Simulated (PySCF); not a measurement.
## AtS: from constants to spectrum

PBE0 constants of AtS, ²Π (doublet), unpaired electrons π ↑ (basis At cc-pVTZ-PP with ECP60, S cc-pV(T+d)Z; scalar-relativistic core potentials; PySCF 2.14; masses 209.9871 and 31.9721 u):

| Property | Result |
| --- | --- |
| ωe | 384.0 cm⁻¹ |
| ωexe | 1.23 cm⁻¹ |
| Be | 0.1057 cm⁻¹ |
| αe | 0.000437 cm⁻¹ |
| D (centrifugal) | 3.2e-08 cm⁻¹ |
| De to At + S | 2.31 eV |

Problem. Give the vibrational terms G(v) and spacings up to v = 6.

Solution. G(v) = ωe(v+½) − ωexe(v+½)².

```
v  G(v) (cm⁻¹)  G(v) − G(v−1)  Bv (cm⁻¹)
0        191.7                    0.1055
1        573.2          381.5     0.1050
2        952.3          379.1     0.1046
3       1328.9          376.6     0.1042
4       1703.1          374.2     0.1037
5       2074.8          371.7     0.1033
6       2444.0          369.2     0.1029
```

Problem. How well does the Morse estimate ωe²/(4ωexe) reproduce De, and what is D0?

Solution. It gives 3.72 eV, 161 % of the computed De. D0 = De − G(0) = 2.31 − 0.02 = 2.29 eV.

Spin–orbit coupling is left out, which matters for elements this heavy, above all for dissociation energies. The state is the lowest determinant that a PBE0 search found; another state may lie lower at other levels.
